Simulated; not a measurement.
`C[O][Ta]([OH])([OH])([F])[F]`. The species carries charge 0 and has multiplicity 1. Ta: def2 effective core potential. The geometry is a stationary point of PBE0-D4/def2-TZVP. It is one conformer, not always the lowest.

```xyz
12

C     1.873   -0.537   -0.870
O     0.499   -0.663   -0.603
Ta   -0.781    0.007    0.585
O    -1.450    1.781    0.327
O    -2.273   -0.691   -0.318
F     0.636    0.878    1.543
F    -1.113   -0.976    2.151
H     2.013   -0.046   -1.835
H     2.362    0.049   -0.087
H     2.320   -1.533   -0.911
H    -0.926    2.506    0.678
H    -3.158   -0.775   -0.661
```

Q: What is the dipole moment at ωB97M-V/def2-TZVPP? (An estimate is asked.)

A: the program gave: 2.26 D, with components (0.09, 0.31, -2.24) D in this frame, pointing from negative to positive charge.

Q: And with PBE, r2SCAN, B3LYP? (Estimate.)

A: the program gave: PBE 2.25 D, r2SCAN 2.29 D, B3LYP 2.32 D.

Q: Give the Mulliken charges with ωB97M-V, PBE, r2SCAN in def2-TZVPP. (Estimate.)

A: the program gave:
| atom | ωB97M-V | PBE | r2SCAN |
| --- | --- | --- | --- |
| C1 | -0.16 | -0.12 | 0.02 |
| O2 | -0.35 | -0.28 | -0.37 |
| Ta3 | 1.18 | 0.96 | 1.24 |
| O4 | -0.38 | -0.35 | -0.42 |
| O5 | -0.37 | -0.33 | -0.42 |
| F6 | -0.37 | -0.33 | -0.38 |
| F7 | -0.30 | -0.26 | -0.31 |
| H8 | 0.12 | 0.11 | 0.07 |
| H9 | 0.13 | 0.11 | 0.08 |
| H10 | 0.13 | 0.11 | 0.07 |
| H11 | 0.19 | 0.20 | 0.22 |
| H12 | 0.17 | 0.19 | 0.20 |

B3LYP here is the variant with VWN-RPA as its local correlation; programs differ in this.

Wall-clock times of runs on this molecule (12 atoms): PBE0-D4/def2-TZVPP single point, 3.6 s; wB97M-V/def2-TZVPP single point, 9 s; PBE0-D4/def2-TZVP relaxation, 54 s. They ran on one NVIDIA H100 GPU, with 2 threads of AMD EPYC 7R13. The hosts and some GPUs were shared, and the program was a development build.
